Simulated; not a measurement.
Correlation energies from several functionals, in hartree. Species: Cn [Rn] 5f14 6d10 7s2; Si3+ [Ne] 3s1; Sc3+ [Ar]; H 1s1. Calculated with a radial shooting solver on a logarithmic mesh with Libxc functionals: non-relativistic Kohn-Sham, exchange-only B88, spin-polarised, spherical densities, point nucleus. Every spin shell is full or empty, so the densities are truly spherical. Functionals are evaluated on that one density, not self-consistently.

\begin{tabular}{lrrrr}
functional & Cn & Si3+ & Sc3+ & H \\ \hline
PW92 & -12.202 & -0.90808 & -1.5504 & -0.021969 \\
Wigner & -6.0858 & -0.54686 & -0.95254 & 0 \\
Chachiyo & -12.082 & -0.89245 & -1.5246 & -0.021996 \\
LYP & -6.2560 & -0.45504 & -0.80267 & 0 \\
P86 & -8.2915 & -0.45254 & -0.86015 & -0.0023473 \\
PW91 & -7.9217 & -0.44515 & -0.82797 & -0.0062942 \\
AM05 & -11.578 & -0.81943 & -1.4123 & -0.019187 \\
OP (B88) & -6.1723 & -0.44255 & -0.78395 & 0 \\
revTPSS & -7.4645 & -0.41096 & -0.77284 & 0 \\
SCAN & -7.4734 & -0.39825 & -0.73735 & 0 \\
B95 & -9.2830 & -0.48027 & -0.90541 & 0 \\
\end{tabular}

Run times: 4 timed runs behind this took 0.1 to 0.53 s of wall time each, on one thread (processor not recorded).
